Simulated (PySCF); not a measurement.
Species: C₄H₁₁ClSi₂.
SMILES with atom numbers: `[CH3:1][Si@H:2]1[CH2:3][Si@@H:4]([CH2:5][Cl:6])[CH2:7]1` (hydrogens: H8, H9, H10 on C1; H11 on Si2; H12, H13 on C3; H14 on Si4; H15, H16 on C5; H17, H18 on C7)

Level: wB97X-D/def2-SVPD in PySCF, non-relativistic, on one gas-phase PBE0-D3(BJ)/def2-SVP geometry that isn't relaxed in the solvent. The solvent is an IEF-PCM continuum (van der Waals radii × 1.2). Specific hydrogen bonds and non-electrostatic terms are outside this model.

Gas phase at wB97X-D/def2-SVPD: HOMO -9.39 eV, LUMO 1.66 eV, dipole 2.08 D.

Q: What does the continuum do to the energy, the frontier levels and the dipole at wB97X-D/def2-SVPD in cyclohexane and methanol?

A: 
```
    solvent      ε  E(solvent) − E(gas) (kcal/mol)  polarisation term (kcal/mol)  distortion of the solute (kcal/mol)  HOMO (eV)  LUMO (eV)  dipole (D)
cyclohexane  2.017                           -1.35                         -1.44                                 0.09      -9.31       1.72        2.36
   methanol  32.61                           -3.52                         -4.21                                 0.69      -9.24       1.76        2.85
```

Polarisation term: ½ Σ q·V over the induced surface charges. Distortion: the rise of the solute's own energy as its density leaves the gas-phase optimum. From cyclohexane to methanol the lowering changes by a factor 2.60, Onsager's factor (ε − 1)/(2ε + 1) by 2.36 and ε itself by 16.2.

Q: Which radius a makes the point-dipole formula ΔE = −[(ε − 1)/(2ε + 1)]·μ²/a³ give the value in methanol, with the gas-phase dipole?

A: μ = 0.818 au and |ΔE| = 0.00561 Eh give a = 2.04 Å; the farthest nucleus lies 3.52 Å from the centroid of the nuclei, so such a sphere wouldn't even hold the nuclei. The formula assumes a rigid point dipole at the centre of a sphere.

Q: How does the static polarisability (wB97X-D/def2-SVPD, frozen core, with the continuum's full static response) change?

A: 
| medium | isotropic (au) | principal values (au) | ⟨r²⟩ of the electrons (bohr²) |
| --- | --- | --- | --- |
| gas | 110.9 | 98.7, 104.7, 129.1 | 1634.0 |
| cyclohexane | 125.5 | 112.2, 118.9, 145.2 | 1634.4 |
| methanol | 153.7 | 140.8, 147.7, 172.7 | 1635.3 |

The isotropic value in methanol is 1.39 times the gas-phase one; no cavity-field correction is applied. ⟨r²⟩ is taken about the centre of nuclear charge.

Conformer computed: `[CH3:1][Si@H:2]1[CH2:3][Si@@H:4]([CH2:5][Cl:6])[CH2:7]1`: C3–Si4–C5–Cl6 -64°.

Note: wB97X-D ran without an empirical dispersion term, which enters the total energy and its gradient alone.

Timing: 3 timed runs behind this (TDDFT wB97X-D/def2-SVPD; inputs of 18 atoms) took 78 s to 1.8 min of wall time each, on one thread (processor not recorded).
